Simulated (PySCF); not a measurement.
ClRb, singlet, geometry from GFN2-xTB (such geometries of metal compounds can be far from the true shape) (all electrons, no relativity).

Input for PySCF:
```python
from pyscf import gto, scf, dft

mol = gto.M(
    atom='''
Rb   -0.00000000   -0.00000000   -0.85719931
Cl    0.00000000    0.00000000    1.86566909
''',
    basis='sto-3g',
    verbose=3,
)

mf = dft.RKS(mol)
mf.xc = 'r2scan'
mf.kernel()
mf.analyze()
```

Question: What does this run give for the HOMO energy, number of basis functions, nuclear repulsion energy, total energy?

Answer: 
The HOMO energy is -0.42 eV, the number of basis functions is 31 and the nuclear repulsion energy comes out as 122.2433 Eh. The total energy is -3364.4230 Eh.
